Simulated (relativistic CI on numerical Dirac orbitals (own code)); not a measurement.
Computed by Dirac-Coulomb-Breit CI, orbitals from a KLI potential per configuration, QED by a radiative potential, unscaled Slater integrals (own radial code, finite nucleus).

CI space (outside the closed core [Ar] 3d10): 4s²4p⁶4d⁸, 4s²4p⁶4d⁷4f, 4s²4p⁵4d⁹, 4s²4p⁵4d⁸4f, 4s4p⁶4d⁹, 4s4p⁶4d⁸4f, 4s²4p⁶4d⁷5s, 4s²4p⁶4d⁶4f5s, 4s²4p⁶4d⁷5p, 4s²4p⁵4d⁸5s, 4s²4p⁶4d⁷5f, 4s²4p⁶4d⁶5s5p, 4p⁶4d⁹4f, 4s²4p⁶4d⁷6p, 4s4p⁶4d⁸5p, 4p⁶4d⁹5p, 4p⁶4d¹⁰, 4p⁵4d¹⁰4f, 4p⁶4d⁹5s, 4p⁵4d¹⁰5s, 4p⁵4d⁹4f5s. Double excitations out of closed p, d and f shells are left out; levels of such configurations are missing from the list, as are those of other unlisted configurations, and high levels can miss mixing partners.

At this charge energies of transitions that change n are usually good to better than 1 %, and those within a shell (Δn = 0) to a few per cent.

Outline of the computed level scheme of Rf LXI. Lowest level of each configuration: 4s²4p⁶4d⁸ ³F4 at 0.000 eV; 4s²4p⁶4d⁷4f ³G°4 at 336.060 eV; 4s²4p⁵4d⁹ ³F°4 at 409.294 eV.

Some strong electric-dipole decays among the lowest 45 levels: 4s²4p⁶4d⁷4f ³G°5 → 4s²4p⁶4d⁸ ³F4 (9.6e+11 s⁻¹); 4s²4p⁶4d⁷4f ³F°3 → 4s²4p⁶4d⁸ ¹D2 (9.1e+11 s⁻¹); 4s²4p⁵4d⁹ ¹D°2 → 4s²4p⁶4d⁸ ¹D2 (7.8e+11 s⁻¹); 4s²4p⁵4d⁹ ³F°4 → 4s²4p⁶4d⁸ ³F4 (5.6e+11 s⁻¹); 4s²4p⁶4d⁷4f ³D°1 → 4s²4p⁶4d⁸ ¹D2 (4.3e+11 s⁻¹); 4s²4p⁶4d⁷4f ³D°1 → 4s²4p⁶4d⁸ ¹S0 (3.8e+11 s⁻¹); 4s²4p⁶4d⁷4f ³P°1 → 4s²4p⁶4d⁸ ¹D2 (3.2e+11 s⁻¹); 4s²4p⁶4d⁷4f ³F°4 → 4s²4p⁶4d⁸ ³F4 (2.3e+11 s⁻¹).

LS names give the leading component of a level, which can be under half, so a name can repeat, a term be missing and a line seem to break the LS rules.

Timing: the calculation behind this took 2.3 s on one thread of Intel Xeon 6975P-C (Granite Rapids). The host was shared with other jobs.
